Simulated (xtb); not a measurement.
xtb input (GFN2-xTB):

```bash
xtb mol.xyz --gfn 2 --ohess tight --chrg 0 --uhf 1
```
mol.xyz:
```
17

C     -0.12031865    -1.26699497    -0.84501456
C     -0.13081399    -0.15268945     0.14433669
C     -0.87047598     1.05608155    -0.40940477
C     -0.73340998    -0.62243805     1.44309879
O      1.22973449     0.28565623     0.51634229
C      2.06230230     0.72005658    -0.48056416
H      0.58595038    -2.10381098    -0.47956922
H     -1.14105032    -1.69752155    -0.95576293
H      0.30603069    -0.99619436    -1.81168043
H     -0.48122064     1.42386824    -1.37880197
H     -1.95700523     0.84248277    -0.52312501
H     -0.82865271     1.90701779     0.28917573
H     -1.80797129    -0.88710461     1.31423064
H     -0.72346988     0.21071078     2.24176365
H     -0.23505744    -1.42082908     1.86542537
H      1.73007959     1.66591269    -0.94712506
H      3.03738108     0.97187088    -0.04465690
```

Output:

```
           -------------------------------------------------
          |                Calculation Setup                |
           -------------------------------------------------

           -------------------------------------------------
          |                 G F N 2 - x T B                 |
           -------------------------------------------------

        Reference                      10.1021/acs.jctc.8b01176
      * Hamiltonian:
        H0-scaling (s, p, d)           1.850000    2.230000    2.230000
        zeta-weighting                 0.500000
      * Dispersion:
        s8                             2.700000
        a1                             0.520000
        a2                             5.000000
        s9                             5.000000
      * Repulsion:
        kExp                           1.500000    1.000000
        rExp                           1.000000
      * Coulomb:
        alpha                          2.000000
        third order                    shell-resolved
        anisotropic                    true
        a3                             3.000000
        a5                             4.000000
        cn-shift                       1.200000
        cn-exp                         4.000000
        max-rad                        5.000000

          ...................................................
          :                      SETUP                      :
          :.................................................:
          :  # basis functions                  35          :
          :  # atomic orbitals                  35          :
          :  # shells                           23          :
          :  # electrons                        37          :
          :  max. iterations                   250          :
          :  Hamiltonian                  GFN2-xTB          :
          :  restarted?                      false          :
          :  GBSA solvation                  false          :
          :  PC potential                    false          :
          :  electronic temp.          300.0000000     K    :
          :  accuracy                    1.0000000          :
          :  -> integral cutoff          0.2500000E+02      :
          :  -> integral neglect         0.1000000E-07      :
          :  -> SCF convergence          0.1000000E-05 Eh   :
          :  -> wf. convergence          0.1000000E-03 e    :
          :  Broyden damping             0.4000000          :
          :  net charge                          0          :
          :  unpaired electrons                  1          :
          ...................................................

 iter      E             dE          RMSdq      gap      omega  full diag
   1    -20.4645468 -0.204645E+02  0.312E+00    7.70       0.0  T
   2    -20.5088852 -0.443384E-01  0.170E+00    7.34       1.0  T
   3    -20.5101248 -0.123958E-02  0.844E-01    7.56       1.0  T
   4    -20.5107610 -0.636202E-03  0.182E-01    7.49       1.0  T
   5    -20.5109345 -0.173516E-03  0.649E-02    7.52       1.0  T
   6    -20.5109363 -0.179016E-05  0.240E-02    7.50       1.0  T
[...]

           -------------------------------------------------
          |               Frequency Printout                |
           -------------------------------------------------
 projected vibrational frequencies (cm⁻¹)
eigval :       -0.00    -0.00     0.00     0.00     0.00     0.00
eigval :       86.93   160.41   200.94   203.48   217.07   256.56
eigval :      337.43   361.96   397.23   450.34   499.00   515.51
eigval :      763.14   884.86   942.31   948.13   957.36  1023.73
eigval :     1026.09  1101.86  1203.54  1229.72  1248.33  1268.46
eigval :     1377.04  1392.62  1396.53  1415.21  1470.43  1484.88
eigval :     1485.54  1487.61  1493.48  1504.91  3035.41  3040.31
eigval :     3041.08  3044.76  3045.61  3048.33  3048.97  3051.22
eigval :     3054.75  3093.77  3159.82
 reduced masses (amu)
   1: 10.97   2:  9.46   3: 10.89   4: 10.48   5:  9.81   6: 10.56   7:  5.14   8:  5.48
   9:  1.94  10:  1.55  11:  2.49  12:  8.31  13:  8.36  14:  8.67  15:  8.54  16:  9.28
  17:  6.67  18:  6.80  19: 10.53  20:  8.12  21:  5.52  22:  5.26  23:  2.87  24:  4.20
  25:  4.09  26:  5.30  27:  8.03  28:  9.06  29: 10.27  30: 10.96  31:  3.91  32:  3.13
  33:  3.28  34:  3.02  35:  1.60  36:  1.58  37:  1.59  38:  1.58  39:  1.59  40:  1.58
  41:  1.96  42:  1.72  43:  1.85  44:  1.90  45:  1.69  46:  1.61  47:  1.62  48:  1.37
  49:  1.72  50:  1.49  51:  2.04
 IR intensities (km·mol⁻¹)
   1:  0.06   2:  0.37   3:  0.05   4:  0.43   5:  0.20   6:  0.46   7:  1.30   8:  0.81
   9:  1.20  10:  0.45  11:  0.42  12:  0.05  13:  3.56  14:  0.57  15:  1.29  16: 10.18
  17: 21.69  18: 13.94  19:  4.45  20: 10.47  21:  0.57  22:  1.48  23:  0.01  24:  1.27
  25:  0.13  26:  2.23  27: 69.86  28: 46.03  29: 24.67  30: 79.69  31: 25.96  32:  8.55
  33:  4.01  34:  8.21  35:  0.09  36:  0.86  37:  0.41  38:  1.63  39:  1.84  40:  5.84
  41:  7.83  42:  8.12  43: 24.85  44: 10.83  45:  5.42  46: 14.75  47: 39.12  48: 23.83
  49: 80.34  50: 47.85  51: 33.89
 Raman intensities (Ä⁴*amu⁻¹)
   1:  0.00   2:  0.00   3:  0.00   4:  0.00   5:  0.00   6:  0.00   7:  0.00   8:  0.00
   9:  0.00  10:  0.00  11:  0.00  12:  0.00  13:  0.00  14:  0.00  15:  0.00  16:  0.00
  17:  0.00  18:  0.00  19:  0.00  20:  0.00  21:  0.00  22:  0.00  23:  0.00  24:  0.00
  25:  0.00  26:  0.00  27:  0.00  28:  0.00  29:  0.00  30:  0.00  31:  0.00  32:  0.00
  33:  0.00  34:  0.00  35:  0.00  36:  0.00  37:  0.00  38:  0.00  39:  0.00  40:  0.00
  41:  0.00  42:  0.00  43:  0.00  44:  0.00  45:  0.00  46:  0.00  47:  0.00  48:  0.00
  49:  0.00  50:  0.00  51:  0.00
 output can be read by thermo (or use thermo option).
 writing <g98.out> molden fake output.
 recommended (thermochemical) frequency scaling factor: 1.0
           -------------------------------------------------
          |             Thermodynamic Functions             |
           -------------------------------------------------

c1  symmetry found (for desy threshold:  0.10E+00) used in thermo

          ...................................................
          :                      SETUP                      :
          :.................................................:
          :  # frequencies                          45      :
          :  # imaginary freq.                       0      :
          :  linear?                             false      :
          :  only rotor calc.                    false      :
          :  symmetry                               c1      :
          :  rotational number                       1      :
          :  scaling factor                  1.0000000      :
          :  rotor cutoff                   50.0000000 cm⁻¹ :
          :  imag. cutoff                  -20.0000000 cm⁻¹ :
          :.................................................:

    mode    ω/cm⁻¹     T·S(HO)/kcal·mol⁻¹    T·S(FR)/kcal·mol⁻¹   T·S(vib)
   ------------------------------------------------------------------------
Note: The following floating-point exceptions are signalling: IEEE_UNDERFLOW_FLAG IEEE_DENORMAL
normal termination of xtb
       1     86.93    -1.11148 ( 90.14%)    -0.89233 (  9.86%)    -1.08986
       2    160.41    -0.75877 ( 99.06%)    -0.71101 (  0.94%)    -0.75832
       3    200.94    -0.63341 ( 99.62%)    -0.64432 (  0.38%)    -0.63345
       4    203.48    -0.62653 ( 99.64%)    -0.64060 (  0.36%)    -0.62658
       5    217.07    -0.59135 ( 99.72%)    -0.62146 (  0.28%)    -0.59143
       6    256.56    -0.50240 ( 99.86%)    -0.57197 (  0.14%)    -0.50250
   ------------------------------------------------------------------------

   temp. (K)  partition function   enthalpy   heat capacity  entropy
                                   cal/mol     cal/K/mol   cal/K/mol   J/K/mol
 298.15  VIB   80.7                 3602.602     24.584     20.735
         ROT  0.144E+06              888.752      2.981     26.591
         INT  0.117E+08             4491.354     27.565     47.326
         TR   0.787E+27             1481.254      4.968     39.290
         TOT                        5972.6080    32.5335    86.6160   362.4015

       T/K    H(0)-H(T)+PV         H(T)/Eh          T*S/Eh         G(T)/Eh
   ------------------------------------------------------------------------
    298.15    0.951796E-02    0.156361E+00    0.411541E-01    0.115207E+00
   ------------------------------------------------------------------------

         :::::::::::::::::::::::::::::::::::::::::::::::::::::
         ::                  THERMODYNAMIC                  ::
         :::::::::::::::::::::::::::::::::::::::::::::::::::::
         :: total free energy         -20.188153277509 Eh   ::
         ::.................................................::
         :: total energy              -20.303360296518 Eh   ::
         :: zero point energy           0.146843135096 Eh   ::
         :: G(RRHO) w/o ZPVE           -0.031636116087 Eh   ::
         :: G(RRHO) contrib.            0.115207019008 Eh   ::
         :::::::::::::::::::::::::::::::::::::::::::::::::::::

optimized geometry written to: xtbopt.xyz

           -------------------------------------------------
          | TOTAL ENERGY              -20.303360296518 Eh   |
          | TOTAL ENTHALPY            -20.146999204657 Eh   |
          | TOTAL FREE ENERGY         -20.188153277509 Eh   |
          | GRADIENT NORM               0.000200117401 Eh/α |
          | HOMO-LUMO GAP               8.074712654608 eV   |
           -------------------------------------------------

------------------------------------------------------------------------
------------------------------------------------------------------------
 total:
 SCF:
 ANC optimizer:
 analytical hessian:
```
